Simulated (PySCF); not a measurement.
**How does the mean 1H shielding change from PBE0/IGLO-III to PBE0/def2-SVP?**

PySCF (NMR shieldings with GIAOs, density fitting), isolated neutral molecules in closed-shell states, PBE0-D3(BJ)/def2-SVP geometries kept fixed through all settings. Basis functions per molecule: 254–289 in IGLO-III, 109–123 in def2-SVP.

Mean 1H shielding (ppm):

```
               molecule  PBE0/IGLO-III  PBE0/def2-SVP
         C#C[Si@@H](C)N          30.20          30.30
        O=C/C=C/O[SiH3]          24.80          25.15
[H]/N=C\[C@@H]1C[SiH2]1          27.68          27.82
         O=C1COC[SiH2]1          27.47          27.70
           CO[SiH2]CC#N          27.84          28.06
           C=N[SiH]1CC1          27.66          27.89
           C[SiH](C)C#N          30.43          30.49
         O=C1CCN[SiH2]1          28.19          28.48
         O=C1OCC[SiH2]1          28.00              ?
           FB1SC=C(F)S1          25.54          25.81
         C1=CO[SiH2]OC1          26.21          26.52
```

Task: Predict the missing value of `O=C1OCC[SiH2]1` from the other molecules.

Result: The basis change moves the other 10 molecules by +0.22 ppm on average (standard deviation 0.09), which puts `O=C1OCC[SiH2]1` at 28.00 + 0.22 = 28.22 ppm. A straight line through the pairs, y = 0.955x + 1.47, gives 28.20 ppm. The run gave 28.25 ppm: the mean change misses by 0.03, the line by 0.05 ppm.

Task: Which of the two rules would one have trusted beforehand?

Result: Leaving out each listed molecule in turn and predicting it from the rest, the mean change misses by 0.080 ppm on average and the line by 0.037; so the fitted line, and for `O=C1OCC[SiH2]1` it wasn't the closer one.

Task: How even is the effect, and which conclusions about the order would change?

Result: Among the 10 molecules with both values given it runs from +0.06 ppm for `C[SiH](C)C#N` to +0.35 ppm for `O=C/C=C/O[SiH3]`; `O=C1OCC[SiH2]1` moves by +0.25 ppm, inside this range. The change is of one sign for all of them. Of the 45 pairs among the 10, 1 changes order, the widest-spaced at PBE0/IGLO-III being `[H]/N=C\[C@@H]1C[SiH2]1` and `C=N[SiH]1CC1`, 0.02 ppm apart there.

The figures describe these molecules alone; neither level is taken as the truth.

Wall time of the runs with 8 to 13 atoms in the input: PBE0/def2-SVP NMR shielding (11 runs), 8.2 to 16 s each; PBE0/IGLO-III NMR shielding (11 runs), 28 to 56 s each. They ran on one thread of Arm Neoverse N1 or Arm Neoverse V1. The times give a sense of scale, and aren't a controlled comparison. The hosts were shared, so the times are rough.
